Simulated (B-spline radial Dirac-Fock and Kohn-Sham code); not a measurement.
Run log: Fm⁵⁺

ΔSCF core binding energies without Breit or QED terms, calculated with a B-spline atomic structure program. Keys: rel is the Hamiltonian (dirac, or spin-free x2c and nr, where L3 and M5 stand for the whole 2p and 3d shells), method is hf or an exchange,correlation pair (spin-unpolarised, also for the hole states), nuc the nuclear model, radius_factor scales its radius, rmax is the box in bohr, h the logarithmic mesh step, order the B-spline order, points the quadrature points per cell, c_factor scales the speed of light, and damp, ndamp, maxit and tol steer the iteration. The run stops when the commutator error falls below 10·tol·max(1, Z/10), or the numerical noise floor, and the energy has settled to about 1e-8 Ha; the virial ratio is −V/T.

Input (task.json):

```json
{"items": [{"Z": 100, "q": 5, "cfg": [[1, 0, 2], [2, 0, 2], [2, 1, 6], [3, 0, 2], [3, 1, 6], [3, 2, 10], [4, 0, 2], [4, 1, 6], [4, 2, 10], [4, 3, 14], [5, 0, 2], [5, 1, 6], [5, 2, 10], [5, 3, 9], [6, 0, 2], [6, 1, 6]], "A": 257, "rrms": 5.8852, "do": "settings", "holes": ["K", "L3", "M5"],
  "settings": [{"rel": "dirac", "method": "hf", "nuc": "fermi", "radius_factor": 1.0, "rmax": 45.0, "h": 0.3, "order": 8, "points": 10, "c_factor": 1.0, "maxit": 60, "damp": 0.2, "ndamp": 3, "tol": 1e-08}]}]}
```

Command: `python xray2_run.py task.json out`

Ground-state iterations:

```
iter   energy (Ha)        error
   1   -34828.64014156  5.03e+00
   2   -34849.56454709  8.71e-01
   3   -34857.20394925  3.13e-01
   4   -34858.30546332  1.58e-01
   5   -34858.39529317  1.30e-01
   6   -34858.63947199  3.24e-03
   7   -34858.63955701  3.59e-04
   8   -34858.63955964  1.42e-04
   9   -34858.63955988  9.72e-06
  10   -34858.63955989  3.02e-07
```

The ground state converged in 10 iterations, with total energy -34858.63956 Ha, virial ratio 1.77755 and highest orbital energy -77.44 eV. ΔSCF binding energies: K (1s) 142987.5 eV, L3 (2p3/2) 21021.8 eV, M5 (3d5/2) 4581.1 eV.
